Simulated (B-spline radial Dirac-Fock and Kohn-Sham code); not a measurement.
**Core-level shifts of actinium with charge state**

Model: Dirac-Fock ΔSCF + Breit + QED. Program: a radial B-spline solver. Each ion is free and in its tabulated ground configuration. No correlation.

Reference: Ac⁷⁷⁺, [Ne] 3s2, with 1s 114391.1 eV, 2s 27030.7 eV. Shifts from it, in eV (a dash: the subshell is empty, belongs to an open shell averaged over j, or its hole state is left out as unreliable):

```tsv
ion	configuration	1s	2s
Ac⁷⁸⁺	[Ne] 3s1	–	–
Ac⁷⁹⁺	[He] 2s2 2p6	+520.4	+420.5
Ac⁸⁰⁺	[He] 2s2 2p5	+1141.5	+813.6
Ac⁸¹⁺	[He] 2s2 2p4	+1768.4	+1209.6
Ac⁸²⁺	[He] 2s2 2p3	+2401.2	+1608.5
```

Values without a named source are computed, but for edge energies of neutral atoms, which are taken from tables.
